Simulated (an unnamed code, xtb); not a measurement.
One start relaxed at several levels (xtb for GFN2-xTB, else the unnamed code in def2-TZVP; the unnamed code runs restricted): C2H6OSi2 (intended: SMILES C1=C[SiH2][SiH2]O1), bond Si3-H8 stretched by 0.9 A.

```xyz
11

C     -1.6312     0.0062     0.1330
C     -0.7733    -0.7821     0.7892
Si     1.0079    -0.6186     0.3685
Si     0.5573     0.9324    -1.1024
O     -1.1555     0.9065    -0.8277
H     -2.6914    -0.0487     0.3416
H     -1.1142    -1.4864     1.5364
H      2.2628     0.2081     2.2013
H      1.5310    -1.8452    -0.2507
H      1.1306     2.2309    -0.7192
H      0.8761     0.4967    -2.4700
```
Charge 0, spin multiplicity 1.

Bonds are judged by distance (1.2 times the sum of covalent radii, 1.32 for bridging hydrogen, 1.5 where pieces are held stiffly; atoms across a flat four-ring of two O, N, S or halogen bridges, and doubly bridged s-block atoms, are not joined).

```tsv
level	first stationary point	lowering from it (kcal/mol)	final structure	point group	C–C bonds (Å)	C–O bonds (Å)	C–Si bonds (Å)	lowest mode (cm⁻¹)	rough cost (core-s, shared machine)
GFN2-xTB	minimum	0.0	same bonds	Cs	1.332	1.344	1.881	145	-
PBE	minimum	0.0	same bonds	Cs	1.352	1.365	1.865	109	300
B3LYP (VWN5)	minimum	0.0	same bonds	Cs	(withheld)	(withheld)	(withheld)	(withheld)	700
```

Q: Estimate the withheld B3LYP (VWN5) entries.

A: 
- B3LYP (VWN5), C–C bonds (Å): 1.342
- B3LYP (VWN5), C–O bonds (Å): 1.362
- B3LYP (VWN5), C–Si bonds (Å): 1.864
- B3LYP (VWN5), lowest mode (cm⁻¹): 115
